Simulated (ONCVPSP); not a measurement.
# u(r) = r·R(r): atom against pseudo-atom (At)

Columns: radius, all-electron u(r) and pseudo u(r) of the 5d shell (level -39.60 eV) of astatine in the configuration [Kr] 4d10 4f14 5s2 5p6 5d10 6s2 6p5; PBEsol, scalar-relativistic, ONCV scheme, ONCVPSP 4.0.1.

```
r (bohr)  all-electron  pseudo
   0.078        0.3627  0.0027
   0.155        0.1361  0.0206
   0.232       -0.3722  0.0656
   0.310       -0.5653  0.1452
   0.388       -0.4218  0.2585
   0.465       -0.1121  0.3965
   0.542        0.2322  0.5486
   0.620        0.5412  0.7021
   0.698        0.7793  0.8405
   0.775        0.9401  0.9504
   0.852        1.0346  1.0265
   0.930        1.0754  1.0662
   1.008        1.0741  1.0704
   1.085        1.0435  1.0450
   1.162        0.9934  0.9975
   1.240        0.9304  0.9344
   1.318        0.8607  0.8633
   1.395        0.7897  0.7907
   1.472        0.7192  0.7192
   1.550        0.6502  0.6500
   1.628        0.5849  0.5848
   1.705        0.5248  0.5247
   1.782        0.4693  0.4692
   1.860        0.4179  0.4178
   1.938        0.3713  0.3712
   2.015        0.3297  0.3297
```

(1) How many radial nodes do the two functions have?

(2) At about which radius was the pseudo-wave matched?

(3) Where does each function peak?

(4) Is the pseudo-wave norm-conserving?

Results:

(1) The all-electron 5d function has n − l − 1 = 2; the pseudo-wave has 0, since the states of the same l below it are removed with the core.

(2) 1.55 bohr. The columns agree to 0.0005 from 1.47 bohr on; several derivatives are matched, so the curves merge somewhat inside the radius.

(3) Outermost all-electron maximum near 0.93 bohr, pseudo maximum near 1.01 bohr (to the table’s step).

(4) Yes: the ONCV scheme keeps the norm inside the radius equal to the all-electron one, which fixes the energy derivative of the logarithmic derivative at the level.

Cost: the ONCVPSP run behind this took 4.8 s (wall time) on one thread (processor not recorded).
